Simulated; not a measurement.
Species: Pu3+. Configuration: [Rn] 5f5. All-electron calculation, scalar-relativistic Kohn-Sham, XLYP, spin-polarised, spherical densities, finite nucleus; open shells are filled with parallel spins first (spin-orbit coupling, left out, can overturn this in heavy ions); Fermi nuclear charge, rms radius 5.8948 fm. Program: a radial shooting solver on a logarithmic mesh with Libxc functionals. Some entries of the table are withheld. Estimate them.

| orbital | occ. | eigenvalue (hartree) | <1/r> (bohr^-1) | <r^2> (bohr^2) |
|---|---|---|---|---|
| 1s down | 1 | -4491.445 | 127.4 | 0.0002464 |
| 1s up | 1 | -4491.445 | 127.4 | 0.0002464 |
| 2s up | 1 | -847.6236 | 30.06 | 0.003669 |
| 2s down | 1 | -847.6232 | 30.06 | 0.003669 |
| 2p up | 3 | -699.5468 | 24.83 | 0.003316 |
| 2p down | 3 | -699.5464 | 24.83 | 0.003316 |
| 3s up | 1 | -216.2291 | 11.06 | 0.02350 |
| 3s down | 1 | -216.2098 | 11.06 | 0.02350 |
| 3p up | 3 | -175.3169 | 9.598 | 0.02539 |
| 3p down | 3 | -175.2967 | 9.599 | 0.02539 |
| 3d up | 5 | -140.8524 | 8.882 | 0.02118 |
| 3d down | 5 | -140.8367 | 8.883 | 0.02118 |
| 4s up | 1 | -56.48534 | 4.837 | 0.1079 |
| 4s down | 1 | -56.47275 | 4.836 | 0.1080 |
| 4p up | 3 | -43.12369 | 4.234 | 0.1266 |
| 4p down | 3 | -43.11326 | 4.233 | 0.1266 |
| 4d up | 5 | -30.03973 | 3.824 | 0.1378 |
| 4d down | 5 | -30.02827 | 3.824 | 0.1378 |
| 4f up | 7 | -16.32278 | 3.483 | 0.1354 |
| 4f down | 7 | -16.30432 | 3.484 | 0.1353 |
| 5s up | 1 | -13.41003 | 2.196 | 0.4574 |
| 5s down | 1 | -13.34712 | 2.202 | 0.4555 |
| 5p up | 3 | -9.23738 | 1.889 | 0.5835 |
| 5p down | 3 | -9.15453 | 1.895 | 0.5806 |
| 5d up | 5 | -4.93840 | 1.573 | 0.8057 |
| 5d down | 5 | -4.83687 | 1.579 | 0.8019 |
| 6s up | 1 | -2.79841 | 0.9465 | 2.171 |
| 6s down | 1 | -2.69933 | 0.9380 | 2.206 |
| 6p up | 3 | -1.77709 | 0.7573 | (1) |
| 6p down | 3 | -1.70218 | 0.7442 | (2) |
| 5f up | 5 | -1.07513 | 1.029 | 1.993 |
| 5f down | 0 | -0.97354 | 1.012 | 2.124 |

Answer. 
(1) 6p up <r^2> (bohr^2): 3.261
(2) 6p down <r^2> (bohr^2): 3.362

Cost: the run behind this took 0.34 s of wall time on one thread (processor not recorded).
